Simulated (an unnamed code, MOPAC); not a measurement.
adamantane-like cage (HSn)3(tert-butylSn)O6, neutral singlet in the gas phase. In the def2 sets core potentials replace the inner electrons of Sn.

Z-matrix (Å, degrees):
```
Sn
O 1 2.0063
Sn 2 1.9897 1 118.78
O 3 1.9951 2 104.83 1 55.00
O 3 1.9951 2 104.90 1 -54.90
Sn 5 1.9951 3 118.22 2 54.81
O 6 1.9896 5 104.90 3 -54.80
O 6 1.9951 7 104.83 1 -55.01
Sn 4 1.9951 3 118.21 2 -54.89
O 9 1.9896 4 104.86 3 54.89
H 3 1.7012 2 114.43 1 180.00
H 9 1.7012 10 114.41 1 -179.98
H 6 1.7012 7 114.43 1 -179.96
C 1 2.1814 2 114.47 3 179.97
C 14 1.5308 1 107.17 2 -59.48
H 15 1.1012 14 111.90 1 60.79
H 15 1.1012 16 108.20 14 123.74
H 15 1.1057 16 107.66 17 116.08
C 14 1.5308 15 111.67 16 177.88
H 19 1.1012 14 111.90 15 -177.96
H 19 1.1012 20 108.20 14 -123.74
H 19 1.1056 20 107.65 21 -116.09
C 14 1.5308 15 111.67 16 -56.31
H 23 1.1012 14 111.90 15 56.23
H 23 1.1012 24 108.21 14 -123.74
H 23 1.1057 24 107.65 25 -116.09
```
Charge 0, spin multiplicity 1.

All levels are single points at this geometry (B3LYP-D3(BJ)/def2-SVP); Pople sets use spherical d functions. Orbital energies aren't observables, and empty levels follow the basis.

```
level                                HOMO (eV)  LUMO (eV)  gap (eV)  dipole (D)  vertical IE, Delta-SCF (eV)
-----------------------------------  ---------  ---------  --------  ----------  ---------------------------
B3LYP-D3(BJ)/def2-SVP in unnamed         -7.43      -1.94      5.49        2.26                            –
CAM-B3LYP-D3(BJ)/def2-SVP in unnamed     -8.90      -0.68      8.22        2.12                            –
AM1 in MOPAC                             -8.29       0.25      8.54        0.22                            –
PM3 in MOPAC                            -10.14      -1.57      8.57        1.49                            –
PM6 in MOPAC                             -9.73      -0.63      9.10        1.20                            –
PM7 in MOPAC                             -8.97       1.69     10.66        0.36                            –
```

The unnamed code is a quantum-chemistry and plane-wave program.
